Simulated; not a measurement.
Computed with an electronic-structure code on PBE0-D4/def2-TZVP structures; ΔE is electronic, products minus reactants. CCSD(T)/CBS adds triple-zeta CCSD(T) − MP2 to the extrapolated MP2 energy (def2 sets, frozen cores). For As outer-core shells are correlated without core-valence functions, which leaves a few kJ/mol of doubt a bond. Scalar relativity is left out up to krypton. One conformer a species, not always the lowest.

Reaction (substitution at a C–C bond): `CC(C)[Si]Cl` + `O[AsH][SiH3]` → `CO[AsH][SiH3]` + `CC[Si]Cl`

| species | CCSD(T)/CBS(def2) energy (Eh) |
| --- | --- |
| `CC(C)[Si]Cl` | -867.23764 |
| `O[AsH][SiH3]` | -2602.26090 |
| `CO[AsH][SiH3]` | -2641.50192 |
| `CC[Si]Cl` | -827.97738 |

**Question.** Work out ΔE.

**Answer.** ΔE = (-2641.50192) + (-827.97738) − (-867.23764) − (-2602.26090) = 0.01924 Eh = +0.52 eV.

Largest T1 diagnostic among the species: 0.012.

From BLYP to BHLYP (50 % exact exchange), in def2-TZVPP and without D4, ΔE moves by +0.05 eV. Leaving LDA and LC-ωPBE aside and taking each functional with its dispersion term where it has one, the values, not all of them listed here, spread over 0.10 eV, from BLYP-D4 to PBE-QIDH. LDA lies +0.06 eV from PBE without D4. The D4 term adds +0.05 eV with B3LYP and +0.03 eV with PBE0; it sums over pairs of atoms, weighted by their polarisabilities, and B3LYP, whose exchange is more repulsive, gets the larger term.

B3LYP here is the variant with VWN-RPA as its local correlation; programs differ in this.

Wall times of runs on species here (8 to 12 atoms): BLYP-D4/def2-TZVPP single point (4 runs), 2.4 to 5.5 s each; PBE0-D4/def2-TZVP vibrational analysis (4 runs), 1.9 to 13 min each. They ran on 2 to 4 threads of Arm Neoverse V1 (where recorded). Some hosts were shared, so the times are rough. The program was a development build.
